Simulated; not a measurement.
All-electron atom: Ac I in [Rn] 6d1 7d2 (not the ground configuration).

Calculated with a radial shooting solver on a logarithmic mesh with Libxc functionals: Dirac Kohn-Sham, BLYP, spin-unpolarised, spherical densities, finite nucleus; open shells fill j = l - 1/2 first; Fermi nuclear charge, rms radius 5.6697 fm.

Energy parts (eV):
total: -701354.62
kinetic: 843664.62
electron-nucleus: -1795822.88
Hartree: 263087.69
exchange-correlation: -12284.05

Orbitals (lengths in bohr, moments of r in powers of bohr):
| orbital | occ. | eigenvalue (eV) | <r> |
|---|---|---|---|
| 1s1/2 | 2 | -106771.4 | 0.01434 |
| 2s1/2 | 2 | -19696.34 | 0.05946 |
| 2p1/2 | 2 | -18988.38 | 0.04832 |
| 2p3/2 | 4 | -15738.08 | 0.05814 |
| 3s1/2 | 2 | -4914.497 | 0.1547 |
| 3p1/2 | 2 | -4589.366 | 0.1455 |
| 3p3/2 | 4 | -3847.259 | 0.1632 |
| 3d3/2 | 4 | -3319.927 | 0.1410 |
| 3d5/2 | 6 | -3166.787 | 0.1463 |
| 4s1/2 | 2 | -1224.470 | 0.3376 |
| 4p1/2 | 2 | -1078.871 | 0.3365 |
| 4p3/2 | 4 | -888.7519 | 0.3724 |
| 4d3/2 | 4 | -653.3750 | 0.3710 |
| 4d5/2 | 6 | -618.1256 | 0.3820 |
| 4f5/2 | 6 | -309.6544 | 0.3761 |
| 4f7/2 | 8 | -300.7773 | 0.3817 |
| 5s1/2 | 2 | -266.6348 | 0.7150 |
| 5p1/2 | 2 | -211.7152 | 0.7478 |
| 5p3/2 | 4 | -169.0096 | 0.8280 |
| 5d3/2 | 4 | -88.7123 | 0.9450 |
| 5d5/2 | 6 | -82.5331 | 0.9746 |
| 6s1/2 | 2 | -45.6781 | 1.601 |
| 6p1/2 | 2 | -30.4132 | 1.802 |
| 6p3/2 | 4 | -23.6228 | 2.031 |
| 6d3/2 | 1 | -6.8902 | 2.985 |
| 6d5/2 | 0 | -6.3787 | 3.100 |
| 7s1/2 | 0 | -7.4351 | 3.866 |
| 7p1/2 | 0 | -4.2394 | 4.871 |
| 7p3/2 | 0 | -3.3923 | 5.637 |
| 7d3/2 | 2 | -1.0019 | 9.145 |
| 7d5/2 | 0 | -0.9562 | 9.310 |

The highest occupied level is 7d3/2 at -1.002 eV. The configuration is held as typed, so some empty levels lie below it. Summed over all electrons, <r^2> = 249.9 bohr^2, which gives a Langevin (diamagnetic) susceptibility term of -198 x 10^-6 cm^3/mol. The electron density at the nucleus is 4.848e+06 e/bohr^3.

Cost: the calculation behind this needed 0.24 s on one thread of Arm Neoverse V2. The host was shared with other jobs.
